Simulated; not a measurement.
Values are calculated unless marked as measured or tabulated.
All-electron atom: Fm39+ in [Kr] 4d10 4f14 5s1. Level of theory: scalar-relativistic Kohn-Sham, PBE, spin-unpolarised, spherical densities, point nucleus (a radial shooting solver on a logarithmic mesh with Libxc functionals).

Normalised radial functions P(r) = r R(r), r in bohr:

r	3p	4p	6s
0.001133	0.0356	0.0193	0.1675
0.001475	0.0537	0.0291	0.1913
0.001936	0.0818	0.0443	0.2157
0.002541	0.1242	0.0673	0.2377
0.003336	0.1875	0.1015	0.2533
0.004378	0.2806	0.1517	0.2572
0.005747	0.4142	0.2238	0.2418
0.007483	0.5937	0.3201	0.2003
0.009822	0.8374	0.4503	0.1224
0.01289	1.1362	0.6082	0.0058
0.01692	1.4583	0.7742	-0.1404
0.02221	1.7245	0.9018	-0.2858
0.02916	1.7947	0.9099	-0.3731
0.03796	1.5009	0.7055	-0.3322
0.04983	0.6810	0.2065	-0.1132
0.06541	-0.6209	-0.5191	0.2347
0.08585	-2.0291	-1.1629	0.5039
0.1127	-2.9080	-1.2274	0.4070
0.1479	-2.7905	-0.3881	-0.1282
0.1942	-1.8591	1.0203	-0.6617
0.2528	-0.8534	2.0276	-0.5077
0.3318	-0.2391	2.0017	0.3945
0.4356	-0.0372	1.1865	0.9517
0.5717	-0.0027	0.4145	0.1345
0.7504	-0.0001	0.0769	-1.1755
0.985	0.0000	0.0064	-1.2835
1.283	0.0000	0.0002	-0.5371
1.684	0.0000	0.0000	-0.0845
2.21	0.0000	0.0000	-0.0042

3p: eigenvalue -6982.7 eV, 1 radial node at r = 0.0580 bohr, <r> = 0.136 bohr, 90 % of the charge inside 0.204 bohr. 4p: eigenvalue -2684.9 eV, 2 radial nodes at r = 0.0541, 0.160 bohr, <r> = 0.300 bohr, 90 % of the charge inside 0.431 bohr. 6s (empty): eigenvalue -967.03 eV, 5 radial nodes at r = 0.0130, 0.0548, 0.140, 0.298, 0.587 bohr, <r> = 0.835 bohr, 90 % of the charge inside 1.15 bohr.

Cost: the run behind this took 0.13 s of wall time on one thread (processor not recorded).
